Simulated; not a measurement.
All-electron atom: Np III in [Rn] 5f5 (the NIST ground configuration). Calculated with a radial shooting solver on a logarithmic mesh with Libxc functionals: Dirac Kohn-Sham, PBE, spin-unpolarised, spherical densities, finite nucleus; open shells fill j = l - 1/2 first; Fermi nuclear charge, rms radius 5.7436 fm.

Normalised radial functions P(r) = r R(r) (large component), r in bohr:

r,6s1/2,6p1/2,5f5/2
0.002377,0.1084,0.0253,0.0000
0.002745,0.1150,0.0292,0.0000
0.003195,0.1212,0.0341,0.0000
0.00369,0.1260,0.0395,0.0000
0.004296,0.1295,0.0462,0.0000
0.004961,0.1307,0.0536,0.0000
0.005776,0.1291,0.0627,0.0000
0.00667,0.1241,0.0725,0.0000
0.007765,0.1142,0.0843,0.0001
0.008968,0.0999,0.0968,0.0001
0.01044,0.0788,0.1111,0.0002
0.01206,0.0527,0.1254,0.0003
0.01392,0.0207,0.1397,0.0005
0.01621,-0.0189,0.1539,0.0008
0.01872,-0.0602,0.1649,0.0013
0.02179,-0.1050,0.1721,0.0021
0.02517,-0.1445,0.1722,0.0034
0.0293,-0.1775,0.1624,0.0056
0.03384,-0.1943,0.1410,0.0088
0.0394,-0.1897,0.1034,0.0141
0.0455,-0.1590,0.0529,0.0217
0.05297,-0.0966,-0.0143,0.0336
0.06117,-0.0122,-0.0858,0.0500
0.07121,0.0923,-0.1594,0.0743
0.08224,0.1876,-0.2141,0.1054
0.09574,0.2585,-0.2391,0.1480
0.1106,0.2726,-0.2180,0.1977
0.1287,0.2130,-0.1410,0.2580
0.1487,0.0862,-0.0219,0.3181
0.1731,-0.0952,0.1285,0.3768
0.1999,-0.2636,0.2572,0.4173
0.2327,-0.3725,0.3317,0.4308
0.2687,-0.3588,0.3086,0.4037
0.3103,-0.2143,0.1835,0.3293
0.3613,0.0461,-0.0334,0.1970
0.4172,0.3162,-0.2614,0.0266
0.4857,0.5178,-0.4444,-0.1850
0.561,0.5451,-0.4950,-0.3939
0.6531,0.3668,-0.3824,-0.5962
0.7542,0.0386,-0.1336,-0.7472
0.878,-0.3761,0.2135,-0.8464
1.014,-0.7232,0.5386,-0.8789
1.18,-0.9506,0.7972,-0.8553
1.363,-1.0019,0.9183,-0.7907
1.587,-0.9036,0.9089,-0.6934
1.833,-0.7198,0.7966,-0.5871
2.134,-0.4972,0.6165,-0.4719
2.464,-0.3092,0.4337,-0.3682
2.869,-0.1631,0.2659,-0.2709
3.313,-0.0773,0.1487,-0.1934
3.857,-0.0298,0.0701,-0.1279
4.455,-0.0101,0.0296,-0.0806
5.186,-0.0026,0.0099,-0.0451
5.989,-0.0006,0.0029,-0.0234

6s1/2: eigenvalue -59.635 eV, 5 radial nodes at r = 0.0151, 0.0623, 0.160, 0.353, 0.765 bohr, <r> = 1.46 bohr, 90 % of the charge inside 2.07 bohr. 6p1/2: eigenvalue -41.660 eV, 4 radial nodes at r = 0.0514, 0.152, 0.354, 0.802 bohr, <r> = 1.63 bohr, 90 % of the charge inside 2.35 bohr. 5f5/2: eigenvalue -14.398 eV, 1 radial node at r = 0.426 bohr, <r> = 1.45 bohr, 90 % of the charge inside 2.39 bohr.

Timing: the run behind this needed 0.15 s of wall time on one thread (processor not recorded).
